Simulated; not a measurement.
Polarisabilities and homonuclear dispersion coefficients (atomic units). Code: a radial shooting solver on a logarithmic mesh with Libxc functionals. Model: scalar-relativistic Kohn-Sham, LDA (Slater exchange, Perdew-Wang correlation), spin-polarised, spherical densities, finite nucleus; open shells are filled with parallel spins first (spin-orbit coupling, left out, can overturn this in heavy ions); Fermi nuclear charge, rms radius of each element as measured or else 0.836 A^(1/3) + 0.57 fm. Response by self-consistent Sternheimer equations with the Hartree and adiabatic LDA kernel, the relativistic mass of each level held fixed and spin-orbit coupling left out. For heavy and open-shell atoms this level of theory can miss by tens of per cent. "Uncoupled" leaves out the induced potential. Quadrupole and octupole values are given only where no p, d or f shell is open.

| species | configuration | alpha1 (bohr^3) | alpha1, uncoupled | alpha2 (bohr^5) | alpha3 (bohr^7) | C6 | C8 | recommended alpha1 |
|---|---|---|---|---|---|---|---|---|
| Ac2+ | [Rn] 7s1 | 49.94 | 70.93 | 4624 | 9816 | 459.9 | 36960 | - |
| P3+ | [Ne] 3s2 | 6.412 | 10.83 | 13.42 | 45.30 | 15.84 | 213.8 | - |
| Pu | [Rn] 5f6 7s2 | 142.1 | 302.5 | - | - | - | - | 132 +/- 20 |
| S | [Ne] 3s2 3p4 | 21.26 | 31.88 | - | - | 146.7 | - | 19.4 +/- 0.1 |
| Tb+ | [Xe] 4f9 6s1 | 65.80 | 108.8 | - | - | 544.5 | - | - |
| Os | [Xe] 4f14 5d6 6s2 | 51.37 | 105.4 | - | - | 576.2 | - | 57 +/- 3 |

Recommended values: Schwerdtfeger and Nagle, table of static dipole polarisabilities (2023 update), measured or computed.

Run times: 6 timed runs behind this took 0.28 to 2.6 s of wall time each (median 2.3 s), on one thread (processor not recorded).
